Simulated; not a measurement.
CH₇AlO₃Si, SMILES C[SiH2][O][Al]([OH])[OH]. Atoms are numbered in the order given.

```xyz
13

Si    -1.5933     0.8144     0.5175
C     -3.0065    -0.3918     0.7741
O     -0.2265    -0.0099     0.0818
Al     1.3775    -0.3050    -0.3620
O      1.9373    -1.8786    -0.6689
O      2.4543     0.9969    -0.5046
H     -1.3459     1.5715     1.7822
H     -1.9573     1.7914    -0.5534
H     -3.2165    -0.9547    -0.1497
H     -2.7667    -1.1161     1.5693
H     -3.9264     0.1423     1.0649
H      1.3934    -2.6687    -0.6106
H      3.3767     0.8905    -0.7531
```
Charge 0, spin multiplicity 1.

Geometry optimised at B3LYP-D3(BJ)/def2-SVP. The structure was generated by enumeration; whether it is a known compound was not checked. The values are those of a single conformer.

Two levels are set side by side: PBE-D3(BJ)/def2-SVP and B3LYP-D3(BJ)/def2-SVP. Each level has its own optimised geometry; the coordinates shown are those of the second. Differences are taken from unrounded values.

| quantity | B3LYP-D3(BJ) |
|---|---|
| mean bond length (Å) | 1.403 |
| bond Si1–C2 (Å) | 1.876 |
| bond Si1–O3 (Å) | 1.654 |
| bond O3–Al4 (Å) | 1.690 |
| bond Al4–O5 (Å) | 1.698 |
| bond Al4–O6 (Å) | 1.695 |
| bond Si1–H7 (Å) | 1.495 |
| bond Si1–H8 (Å) | 1.495 |
| bond C2–H9 (Å) | 1.102 |
| bond C2–H10 (Å) | 1.102 |
| bond C2–H11 (Å) | 1.103 |
| bond O5–H12 (Å) | 0.961 |
| bond O6–H13 (Å) | 0.961 |

### Question
What does PBE-D3(BJ) give, and how far is it from B3LYP-D3(BJ)? (The exact figures need the calculation; the answer reports its results.)

### Answer

```
quantity              PBE-D3(BJ)  PBE-D3(BJ) minus B3LYP-D3(BJ)
--------------------  ----------  -----------------------------
mean bond length (Å)       1.413                          0.011
bond Si1–C2 (Å)            1.880                          0.004
bond Si1–O3 (Å)            1.668                          0.014
bond O3–Al4 (Å)            1.704                          0.014
bond Al4–O5 (Å)            1.713                          0.014
bond Al4–O6 (Å)            1.710                          0.015
bond Si1–H7 (Å)            1.509                          0.014
bond Si1–H8 (Å)            1.509                          0.014
bond C2–H9 (Å)             1.109                          0.007
bond C2–H10 (Å)            1.109                          0.007
bond C2–H11 (Å)            1.110                          0.007
bond O5–H12 (Å)            0.970                          0.009
bond O6–H13 (Å)            0.970                          0.009
```

GGA bonds tend to be longer and softer than those of functionals with exact exchange. Differences between two approximate levels are no errors against the true value.
